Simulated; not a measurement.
The numbers below are computed, except where a source is named.
No+, configuration [Rn] 5f14 7s0.5 6f0.5 (fractional occupations, a model configuration).

Code: a radial shooting solver on a logarithmic mesh with Libxc functionals. Model: scalar-relativistic Kohn-Sham, PBE, spin-unpolarised, spherical densities, finite nucleus; Fermi nuclear charge, rms radius 5.9 fm (estimated from 0.836 A^(1/3) + 0.57 fm).

Energy parts (hartree):
part                       energy
total                 -36541.2375
kinetic                45155.7341
electron-nucleus      -94500.7417
Hartree                13375.1222
exchange-correlation    -571.3521

Orbitals (lengths in bohr, moments of r in powers of bohr; r(90%) holds 90 % of the orbital's charge):
orbital  occ.  eigenvalue (hartree)  r(90%)   <1/r>       <r^4>      <r>
1s          2             -5510.469  0.0218   149.8   1.106e-07  0.01161
2s          2             -1073.889  0.0765   35.39  0.00001432  0.04870
2p          6             -854.9937  0.0770   27.63  0.00001473  0.04691
3s          2             -279.9023   0.186   12.89   0.0005037   0.1261
3p          6             -220.5178   0.199   10.75   0.0006587   0.1329
3d         10             -177.0199   0.188   9.832   0.0005177   0.1216
4s          2             -75.53928   0.386   5.651    0.009679   0.2703
4p          6             -56.22880   0.426   4.814     0.01430   0.2959
4d         10             -39.64892   0.450   4.337     0.01750   0.3056
4f         14             -23.09865   0.451   3.996     0.01737   0.2945
5s          2             -17.68940   0.768   2.627      0.1544   0.5456
5p          6             -11.46164   0.882   2.217      0.2665   0.6212
5d         10              -5.73456    1.04   1.864      0.5099   0.7161
6s          2              -2.69007    1.72   1.103       3.845    1.206
6p          6              -1.29133    2.27  0.8296       11.52    1.556
5f         14              -0.56258    1.70   1.283       4.388    1.051
7s        0.5              -0.42134    4.79  0.3776       226.1    3.302
6d          0              -0.29080    4.51  0.4479       178.1    2.856
7p          0              -0.23473    6.93  0.2629       979.2    4.717
6f        0.5              -0.07500    14.7  0.1099       19580    10.30

The highest occupied level is 6f at -2.041 eV. The configuration is held as typed, so some empty levels lie below it. The density falls to 0.001 e/bohr^3 at r = 3.90 bohr.

Cost: the run behind this took 0.22 s of wall time on one thread (processor not recorded).
